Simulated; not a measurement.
Isomers of BH5OSi, B3LYP-D3(BJ)/def2-TZVP minima; one conformer of each, the lowest of an xTB search, which can miss the lowest at this level.

A: OB[SiH3]

B: BO[SiH3]

Run with Gaussian orbitals. Each number belongs to the level named beside it.

Question: Rank these by electronic energy (lowest first), as PBE0/def2-TZVPP gives it.

Answer: B (0.0 kJ/mol), A (87.4 kJ/mol)
